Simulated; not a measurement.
Exchange energies: the exact (Fock) value of the Kohn-Sham orbitals and density-functional approximations, in hartree. Species: Lr3+ [Rn] 5f14; Sr [Kr] 5s2; Bh [Rn] 5f14 6d5 7s2; Ra52+ [Kr]; Lr+ [Rn] 5f14 7s2. Method: non-relativistic Kohn-Sham, LDA (Slater exchange, Perdew-Wang correlation), spin-polarised, spherical densities, point nucleus; computed with a radial shooting solver on a logarithmic mesh with Libxc functionals. Every spin shell is full or empty, so the densities are truly spherical. Functionals are evaluated on that one density, not self-consistently.

| functional | Lr3+ | Sr | Bh | Ra52+ | Lr+ |
|---|---|---|---|---|---|
| exact | -519.233 | -101.806 | -552.957 | -292.388 | -519.504 |
| LDA | -501.81 | -96.300 | -534.58 | -278.55 | -502.12 |
| PBEsol | -510.98 | -99.291 | -544.15 | -286.01 | -511.29 |
| revPBE | -518.02 | -101.57 | -551.51 | -291.69 | -518.34 |
| RPBE | -518.16 | -101.64 | -551.65 | -291.83 | -518.48 |
| PW86 | -516.92 | -101.82 | -550.29 | -291.72 | -517.25 |
| WC | -516.49 | -100.86 | -549.93 | -290.00 | -516.81 |
| SOGGA | -510.95 | -99.275 | -544.12 | -285.96 | -511.26 |
| APBE | -520.38 | -102.24 | -553.99 | -293.30 | -520.71 |
| revTPSS | -514.79 | -100.96 | -548.09 | -289.62 | -515.09 |
| MVS | -519.47 | -101.83 | -553.06 | -292.29 | -519.73 |

Run times: 5 timed runs behind this needed 0.23 to 0.51 s of wall time each (median 0.48 s), on one thread (processor not recorded).
